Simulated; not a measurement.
Species: Bk. Configuration: [Rn] 5f9 7s2. All-electron calculation, scalar-relativistic Kohn-Sham, TASK exchange with Perdew-Wang LDA correlation, spin-polarised, spherical densities, finite nucleus; open shells are filled with parallel spins first (spin-orbit coupling, left out, can overturn this in heavy ions); meta-GGA in the generalised Kohn-Sham scheme; Fermi nuclear charge, rms radius 5.82 fm (estimated from 0.836 A^(1/3) + 0.57 fm). Program: a radial shooting solver on a logarithmic mesh with Libxc functionals.

Unscreened Slater integrals over Kohn-Sham orbitals (hartree). They are taken over the spin-up orbitals.

F0(7s,7s): 0.22186
F0(7s,5f): 0.28475
G3(7s,5f): 0.013676
F0(7s,6p): 0.27767
G1(7s,6p): 0.022696
F0(5f,5f): 0.76313
F2(5f,5f): 0.37400
F4(5f,5f): 0.24270
F6(5f,5f): 0.17767
F0(5f,6p): 0.61058
F2(5f,6p): 0.26880
G2(5f,6p): 0.17880
G4(5f,6p): 0.13120
F0(6p,6p): 0.54245
F2(6p,6p): 0.29453

Derived for the open shells (J is the average intra-shell exchange parameter used in DFT+U). 5f: F4/F2 = 0.649, F6/F2 = 0.475, J = (286 F2 + 195 F4 + 250 F6)/6435 = 0.03088 hartree.

The calculation behind this needed 0.5 s of wall time on one thread (processor not recorded).
